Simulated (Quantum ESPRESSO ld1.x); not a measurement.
Problem. Pa41+, 50 electrons, occupied as [Kr] 4d10 4f4 (the NIST ground configuration). Method: Dirac Kohn-Sham, PW91, spin-unpolarised, spherical densities, point nucleus; open shells are shared between the two j in proportion to 2j + 1; computed with ld1.x of Quantum ESPRESSO 7.5. Some entries of the table are withheld. Estimate them.

orbital,occ.,eigenvalue (hartree),r(max) (bohr),<r^2> (bohr^2)
1s1/2,2,-4207.6357,0.008271,0.0002695
2s1/2,2,-832.9901,0.04932,0.003979
2p1/2,2,-805.0377,(1),0.002750
2p3/2,4,-671.6661,(2),0.003916
3s1/2,2,-255.0766,0.1389,0.02551
3p1/2,2,-242.5315,0.1287,0.02294
3p3/2,4,-211.5594,0.1461,0.02889
3d3/2,4,-191.8499,0.1124,0.02168
3d5/2,6,-185.5240,0.1171,0.02326
4s1/2,2,-105.0739,0.3024,0.1092
4p1/2,2,(3),0.2976,(4)
4p3/2,4,(5),0.3278,(6)
4d3/2,4,-81.4885,0.3124,0.1230
4d5/2,6,-79.6819,0.3207,0.1290
4f5/2,1.71429,-68.7321,(7),0.1090
4f7/2,2.28571,-68.2032,(8),0.1113

Solution. 
(1) 2p1/2 r(max) (bohr): 0.03531
(2) 2p3/2 r(max) (bohr): 0.04412
(3) 4p1/2 eigenvalue (hartree): -99.4559
(4) 4p1/2 <r^2> (bohr^2): 0.1077
(5) 4p3/2 eigenvalue (hartree): -90.3080
(6) 4p3/2 <r^2> (bohr^2): 0.1289
(7) 4f5/2 r(max) (bohr): 0.2636
(8) 4f7/2 r(max) (bohr): 0.2669

Time and hardware: the run behind this took 1.5 s of wall time on one thread (processor not recorded).
